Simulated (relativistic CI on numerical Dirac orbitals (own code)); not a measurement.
Calculated levels, Fm²²⁺

Method of calculation: Dirac-Coulomb-Breit CI, separate exchange-only KLI orbitals for each configuration, QED by a radiative potential, unscaled Slater integrals (own radial code, finite nucleus).

CI space (outside the closed core [Kr] 4d10 4f14): 5s²5p⁶5d¹⁰, 5s²5p⁶5d⁹5f, 5s²5p⁶5d⁹6s, 5s²5p⁶5d⁹5g, 5s²5p⁵5d¹⁰5f, 5s²5p⁶5d⁹6p, 5s²5p⁶5d⁹6d, 5s²5p⁵5d¹⁰5g, 5s5p⁶5d¹⁰5f. Double excitations out of closed p, d and f shells are left out; levels of such configurations are missing from the list, as are those of other unlisted configurations, and high levels can miss mixing partners.

```
No.  Configuration  Term  J   E (eV)    %  Lifetime (s)
  1     5s²5p⁶5d¹⁰    ¹S  0    0.000  100              
  2    5s²5p⁶5d⁹6s    ³D  3  136.803  100              
  3    5s²5p⁶5d⁹6s    ¹D  2  137.926   54      9.85e-08
  4    5s²5p⁶5d⁹5f   ³P°  0  141.109  100      4.92e+07
  5    5s²5p⁶5d⁹5f   ³P°  1  142.809   82      1.34e-09
  6    5s²5p⁶5d⁹5f   ³H°  5  145.614   58      7.26e+05
  7    5s²5p⁶5d⁹5f   ³D°  2  145.685   50      2.86e-06
  8    5s²5p⁶5d⁹5f   ³F°  3  147.599   58      1.81e-06
  9    5s²5p⁶5d⁹5f   ³H°  6  147.701  100      1.60e-02
 10    5s²5p⁶5d⁹5f   ³G°  4  148.117   47      7.84e-05
 11    5s²5p⁶5d⁹5f   ¹D°  2  148.703   51      1.25e-05
 12    5s²5p⁶5d⁹5f   ³F°  4  150.897   63      1.08e-05
 13    5s²5p⁶5d⁹5f   ³G°  5  152.078   80      2.04e-03
 14    5s²5p⁶5d⁹5f   ¹F°  3  152.919   42      6.04e-06
 15    5s²5p⁶5d⁹6s    ³D  1  153.703  100      1.18e-05
 16    5s²5p⁶5d⁹6s    ³D  2  154.473   54      7.89e-08
 17    5s²5p⁶5d⁹5f   ³D°  1  155.510   79      7.60e-12
 18    5s²5p⁶5d⁹5f   ³H°  4  161.859   78      2.67e-05
 19    5s²5p⁶5d⁹5f   ¹D°  2  162.841   48      8.79e-08
 20    5s²5p⁶5d⁹5f   ³D°  2  164.789   47      7.84e-08
 21    5s²5p⁶5d⁹5f   ³G°  3  166.301   72      4.92e-08
 22    5s²5p⁶5d⁹5f   ¹H°  5  166.360   43      2.29e-05
 23    5s²5p⁶5d⁹5f   ¹F°  3  168.393   41      1.46e-08
 24    5s²5p⁶5d⁹5f   ³G°  4  168.641   47      1.49e-06
 25    5s²5p⁶5d⁹6p   ³P°  2  171.989   53      6.40e-11
 26    5s²5p⁶5d⁹6p   ³F°  3  172.554   46      6.40e-11
 27    5s²5p⁶5d⁹6p   ³D°  1  188.364   35      1.61e-12
 28    5s²5p⁶5d⁹6p   ³F°  2  188.924   77      6.37e-11
 29    5s²5p⁶5d⁹5f   ¹P°  1  196.251   70      1.38e-13
 30    5s²5p⁶5d⁹6p   ³F°  4  207.859  100      7.80e-12
 31    5s²5p⁶5d⁹6p   ¹D°  2  208.751   49      7.88e-12
 32    5s²5p⁶5d⁹6p   ¹P°  1  208.961   61      8.07e-13
 33    5s²5p⁶5d⁹6p   ³D°  3  209.959   72      7.51e-12
 34    5s²5p⁶5d⁹6p   ³P°  0  223.416  100      8.10e-12
 35    5s²5p⁶5d⁹6p   ³D°  1  225.369   46      4.46e-12
 36    5s²5p⁶5d⁹6p   ³F°  3  225.373   52      7.87e-12
 37    5s²5p⁶5d⁹6p   ³D°  2  226.574   54      7.52e-12
 38    5s²5p⁶5d⁹6d    ³S  1  259.456   47      2.32e-12
 39    5s²5p⁶5d⁹6d    ³G  4  260.834   52      2.34e-12
 40    5s²5p⁶5d⁹6d    ³D  2  261.420   50      2.32e-12
 41    5s²5p⁶5d⁹6d    ³F  3  262.156   48      2.33e-12
 42    5s²5p⁶5d⁹6d    ¹P  1  266.356   56      3.96e-12
 43    5s²5p⁶5d⁹6d    ³G  5  266.723  100      3.58e-12
 44    5s²5p⁶5d⁹6d    ³D  3  268.042   60      3.69e-12
 45    5s²5p⁶5d⁹6d    ¹D  2  268.107   48      3.73e-12
```

Energies count from the lowest computed level; ° marks odd parity; lifetimes are radiative, by E1, M1, E2, M2, E3 decay to levels of this space only; some are left blank where a channel outside the calculation adds to the decay or the decay crosses a small, uncertain gap.

The mean weight of the leading LS term, summed over parents, in these 45 levels is 64 %, and that of the leading jj configuration (from the same eigenvectors) 93 %, so jj coupling describes them better and the LS labels are nominal.

At this charge energies of transitions that change n are usually good to better than 1 %, and those within a shell (Δn = 0) to a few per cent.

LS names give the leading component of a level, which can be under half, so a name can repeat, a term be missing and a line seem to break the LS rules.

Time and hardware: the calculation behind this took 1.3 s of wall time on one thread of Arm Neoverse N1. The host was shared, so the time is rough.
